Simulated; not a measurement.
`[AlH2][S][AlH][SiH3]` + H₂O → `[OH][AlH][SiH3]` + `[AlH2][SH]` at 500 K and 1 bar (formal hydrolysis of the Al–S bond).

Computed with an electronic-structure code on PBE0-D4/def2-TZVP structures; ΔE is electronic, products minus reactants. CCSD(T)/CBS is the MP2 limit (def2-TZVPP, def2-QZVPP) plus CCSD(T) − MP2 in def2-TZVPP, frozen cores. This one scheme is used for every species. Each species was taken in one conformer, which may not be the lowest. Close contacts that the SMILES don't draw, and that count in the energies: H···Al 2.01 Å in `[AlH2][S][AlH][SiH3]`.

| species | CCSD(T)/CBS energy (Eh) | H − E (kJ/mol) | S (J/(mol·K)) |
| --- | --- | --- | --- |
| `[AlH2][S][AlH][SiH3]` | -1174.55075 | 180.4 | 443.9 |
| H₂O | -76.37941 | 73.2 | 206.3 |
| `[OH][AlH][SiH3]` | -609.31389 | 158.7 | 387.3 |
| `[AlH2][SH]` | -641.61836 | 86.7 | 303.7 |

H − E and S are ideal-gas, rigid-rotor, harmonic terms from PBE0-D4/def2-TZVP, for one conformer and one mirror image of each species. 1 Eh = 2625.50 kJ/mol, R = 8.31446 J/(mol·K).

Problem. By hand: ΔE, ΔH, ΔS and ΔG.

Solution. ΔE = (-609.31389) + (-641.61836) − (-1174.55075) − (-76.37941) = -0.00209 Eh = -5.5 kJ/mol. Δ(H − E) = 158.7 + 86.7 − 180.4 − 73.2 = -8.2, so ΔH = -13.7 kJ/mol. ΔS = 387.3 + 303.7 − 443.9 − 206.3 = 40.8 J/(mol·K). ΔG = -13.7 − 500 × (40.8)/1000 = -34.1 kJ/mol.

Problem. By hand: the equilibrium constant, and the temperature at which ΔG would vanish if ΔH and ΔS stayed fixed.

Solution. log₁₀ K = −ΔG/(RT ln 10) = 3.6. ΔH and −TΔS have one sign here, so there is no such temperature.

TΔS isn't small against ΔH here. A doubt of 5 kJ/mol in ΔE shifts log₁₀ K by 0.5 here. Other conformers and mirror images would add mixing entropy, several J/(mol·K) or more a flexible species. Modes under 60 cm⁻¹, often nearly free rotors, make the harmonic entropy too high. These are equilibria of isolated gas molecules and say nothing of rates. Largest T1 diagnostic: 0.014 (customary marks: 0.02 for closed shells, 0.045 for open ones).

Wall-clock times of runs on species here (3 to 10 atoms): PBE0-D4/def2-TZVPP single point (4 runs), 0.2 to 8.5 s each; PBE0-D4/def2-TZVP relaxation (4 runs), 0.8 s to 2.3 min each; CCSD(T)/def2-TZVPP single point (4 runs), 0.3 s to 10 min each; CCSD(T)/def2-QZVPP single point (2 runs), 1.4 to 59 s each; MP2/def2-QZVPP single point (2 runs), 13 to 48 s each; PBE0-D4/def2-TZVP vibrational analysis (4 runs), 0.8 s to 4.4 min each. They ran on 2 threads of Arm Neoverse V1 (where recorded). Some hosts were shared with other jobs. The program was a development build.
